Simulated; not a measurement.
Consider the formal exchange of groups at the Si–Al bond: `[CH3][AlH][SiH2][SbH2]` + CH₃OH → `OC[SiH2][SbH2]` + `[CH3][AlH2]`.

Isolated molecules relaxed with PBE0-D4/def2-TZVP; ΔE leaves out vibrations. CBS: MP2 limit from def2 TZ/QZ plus the TZ coupled-cluster correction, frozen cores. This one scheme is used for every species. DFT in def2-TZVPP. B3LYP here is the variant with VWN-RPA as its local correlation; programs differ in this. def2 core potentials past Kr. For Sb outer-core shells are correlated without core-valence functions, which leaves a few kJ/mol of doubt a bond. Each species was taken in one conformer, which may not be the lowest.

`[CH3][AlH][SiH2][SbH2]`:

```xyz
12

C     1.845    0.317   -0.690
Al    0.551   -0.866    0.175
Si   -1.149    0.056    1.618
Sb   -2.365   -0.027   -0.705
H     2.090   -0.021   -1.700
H     1.480    1.345   -0.752
H     2.777    0.334   -0.115
H     0.572   -2.454    0.090
H    -1.991   -0.759    2.534
H    -1.218    1.484    2.028
H    -0.948   -0.868   -1.332
H    -1.643    1.458   -1.149
```

CH₃OH:

```xyz
6

C    -0.262    0.223    0.092
O     0.811   -0.271   -0.676
H    -0.595    1.147   -0.382
H     0.034    0.457    1.122
H    -1.111   -0.471    0.120
H     1.123   -1.085   -0.275
```

`OC[SiH2][SbH2]`:

```xyz
11

O    -0.554    1.787   -0.087
C     0.550    1.087    0.458
Si    0.152   -0.718    0.884
Sb   -0.785   -1.965   -1.169
H    -0.884    1.289   -0.841
H     1.427    1.125   -0.205
H     0.828    1.612    1.377
H    -0.867   -0.795    1.965
H     1.382   -1.429    1.331
H     0.504   -1.379   -2.130
H    -1.754   -0.613   -1.583
```

`[CH3][AlH2]`:

Cartesian coordinates in Å:
```
C -0.370 -0.279 -0.766
Al 0.420 0.306 0.919
H -1.462 -0.225 -0.759
H -0.027 0.374 -1.578
H -0.074 -1.296 -1.037
H -0.321 1.373 1.834
H 1.834 -0.254 1.386
```

```
             level  ΔE (kJ/mol)  difference from CCSD(T)/CBS
            PBE-D4         58.5                         11.3
         r2SCAN-D4         51.8                          4.6
           PBE0-D4         56.3                          9.1
          B3LYP-D4         40.3                         -6.9
           ωB97X-V         38.0                         -9.2
           ωB97M-V         38.1                         -9.1
            B2PLYP         38.6                         -8.6
               PBE         56.4                          9.2
            r2SCAN         51.3                          4.1
              PBE0         54.3                          7.1
             B3LYP         36.9                        -10.3
     HF/def2-TZVPP         21.3                        -25.9
    MP2/def2-TZVPP         43.4                         -3.8
SCS-MP2/def2-TZVPP         37.8                         -9.4
   CCSD/def2-TZVPP         41.5                         -5.7
CCSD(T)/def2-TZVPP         45.8                         -1.4
     HF/def2-QZVPP         20.7                        -26.5
    MP2/def2-QZVPP         43.9                         -3.3
SCS-MP2/def2-QZVPP         38.1                         -9.1
      HF/CBS(def2)         20.6                        -26.6
     MP2/CBS(def2)         44.7                         -2.5
    CCSD/CBS(def2)         42.8                         -4.4
       CCSD(T)/CBS         47.2                            0
```

Largest T1 diagnostic among the species: 0.014.

The D4 term adds +3.4 kJ/mol with B3LYP and +2.0 kJ/mol with PBE0; it sums over pairs of atoms, weighted by their polarisabilities, and B3LYP, whose exchange is more repulsive, gets the larger term. In def2-TZVPP, CCSD(T) changes the Hartree–Fock value by +24.6 kJ/mol (the triples alone add +4.3 kJ/mol) and MP2 changes it by +22.1 kJ/mol.

CCSD(T)/CBS has its own doubt, a few kJ/mol and more with outer-core shells, so smaller differences from it don't rank the levels.

Wall-clock times of runs on species here (6 to 12 atoms): PBE-D4/def2-TZVPP single point (4 runs), 1.3 to 3.4 s each on 2 to 4 threads; B3LYP-D4/def2-TZVPP single point (4 runs), 1.6 to 7 s each on 2 to 4 threads; B97M-V/def2-TZVPP single point (3 runs), 4.2 to 13 s each on 2 to 4 threads; PBE0-D4/def2-TZVP relaxation (4 runs), 4.3 to 34 s each on 2 to 4 threads; PBE0-D4/def2-TZVP vibrational analysis (3 runs), 29 s to 3.7 min each on 2 to 4 threads; CCSD(T)/def2-QZVPP single point (2 runs), 87 s to 6.2 min each on 2 threads. They ran on Arm Neoverse V1 or Arm Neoverse V2 (where recorded). Some hosts were shared with other jobs. The program was a development build.
